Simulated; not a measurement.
The numbers below are computed, except where a source is named.
Correlation energies from several functionals, in hartree. Species: Zr4+ [Kr]; Sc19+ [He]; H 1s1; Lr2+ [Rn] 5f14 7s1; Zn [Ar] 3d10 4s2. Code: a radial shooting solver on a logarithmic mesh with Libxc functionals. Model: non-relativistic Kohn-Sham, exchange-only PBE, spin-polarised, spherical densities, point nucleus. Every spin shell is full or empty, so the densities are truly spherical. Functionals are evaluated on that one density, not self-consistently.

| functional | Zr4+ | Sc19+ | H | Lr2+ | Zn |
|---|---|---|---|---|---|
| PW92 | -3.4733 | -0.24518 | -0.021905 | -11.004 | -2.6508 |
| VWN5 | -3.4889 | -0.24606 | -0.021864 | -11.047 | -2.6631 |
| PZ | -3.4716 | -0.24591 | -0.022044 | -11.018 | -2.6467 |
| PBE | -1.8537 | -0.048160 | -0.0056346 | -6.6286 | -1.3988 |
| LYP | -1.8257 | -0.049988 | 0 | -5.6490 | -1.4290 |
| P86 | -2.1129 | -0.14779 | -0.0023198 | -7.4145 | -1.5934 |
| AM05 | -3.2169 | -0.21365 | -0.019126 | -10.429 | -2.4394 |
| OP (B88) | -1.7757 | -0.080942 | 0 | -5.5715 | -1.3738 |
| TPSS | -1.8571 | -0.049150 | 0 | -6.6235 | -1.4032 |
| revTPSS | -1.8812 | -0.051013 | 0 | -6.6685 | -1.4275 |
| SCAN | -1.8424 | -0.045073 | 0 | -6.6969 | -1.4236 |
| r2SCAN | -1.8590 | -0.045073 | 0 | -6.7002 | -1.4325 |
| B95 | -2.2730 | -0.089555 | 0 | -8.3077 | -1.6738 |
| Tao-Mo | -1.7766 | -0.033511 | 0 | -6.5115 | -1.3340 |

Cost: 5 timed runs behind this took 0.05 to 0.35 s of wall time each (median 0.16 s), on one thread (processor not recorded).
